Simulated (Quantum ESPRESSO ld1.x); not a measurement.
Species: Ta3+. Configuration: [Xe] 4f14 5d2 (the NIST ground configuration). Method: scalar-relativistic Kohn-Sham, PBE, spin-unpolarised, spherical densities, point nucleus; computed with ld1.x of Quantum ESPRESSO 7.5.

Normalised radial functions P(r) = r R(r), r in bohr:

```
   r/bohr * 5p, o 5d (the largest magnitude, 1.03, reaches the edge; | marks zero, & curves that meet)
 0.001631                             &
 0.002533                             &
 0.003901                             &
 0.006009                             o*
 0.009256                             o *
  0.01426                             o  *
  0.02214                             o    *
   0.0341                             |o    *
  0.05253                             |  o  *
  0.08091                             *    o
   0.1246                     *       |     o
    0.192                       *     | o
   0.2981                      o      |        *
   0.4591                     o       |          *
   0.7072                 *           |  o
    1.089  *                          |                o
    1.678           *                 |                    o
    2.605                        *    |            o
    4.013                             *   o
    6.181                             &
```

5p: eigenvalue -67.144 eV, 3 radial nodes at r = 0.0804, 0.234, 0.584 bohr, <r> = 1.28 bohr, 90 % of the charge inside 1.86 bohr. 5d: eigenvalue -29.128 eV, 2 radial nodes at r = 0.215, 0.647 bohr, <r> = 1.84 bohr, 90 % of the charge inside 2.81 bohr.

Cost: the run behind this needed 2 s (wall time) on one thread (processor not recorded).
